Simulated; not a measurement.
The numbers below are computed, except where a source is named.
K+, 18 electrons, occupied as [Ne] 3s1 3p6 3d1 (not the ground configuration).

Code: a radial shooting solver on a logarithmic mesh with Libxc functionals. Model: Dirac Kohn-Sham, PBEsol, spin-unpolarised, spherical densities, point nucleus; open shells fill j = l - 1/2 first.

Energy parts (hartree):
| part | energy |
|---|---|
| total | -599.71808 |
| kinetic | 603.78053 |
| electron-nucleus | -1422.18175 |
| Hartree | 250.85634 |
| exchange-correlation | -32.17319 |

Orbitals (lengths in bohr, moments of r in powers of bohr):
orbital  occ.  eigenvalue (hartree)      <r>   <1/r>  small-component weight
1s1/2       2             -129.7215  0.08112   18.70                4.59e-03
2s1/2       2             -13.40607   0.3877   3.804                7.55e-04
2p1/2       2             -10.79920   0.3488   3.727                7.34e-04
2p3/2       4             -10.69288   0.3512   3.692                7.28e-04
3s1/2       1              -1.65598    1.248   1.119                1.41e-04
3p1/2       2              -1.04544    1.382  0.9909                1.16e-04
3p3/2       4              -1.03491    1.390  0.9840                1.15e-04
3d3/2       1              -0.21328    2.389  0.5836                4.53e-05
3d5/2       0              -0.21285    2.394  0.5824                4.51e-05
4s1/2       0              -0.26353    3.957  0.3301                1.87e-05
4p1/2       0              -0.17058    5.003  0.2582                1.22e-05
4p3/2       0              -0.16980    5.023  0.2570                1.21e-05

The highest occupied level is 3d3/2 at -5.804 eV. The configuration is held as typed, so some empty levels lie below it. Summed over all electrons, <r^2> = 24.29 bohr^2, which gives a Langevin (diamagnetic) susceptibility term of -19.2 x 10^-6 cm^3/mol. The density falls to 0.001 e/bohr^3 at r = 3.66 bohr.

Run time: the calculation behind this took 0.08 s of wall time on one thread (processor not recorded).
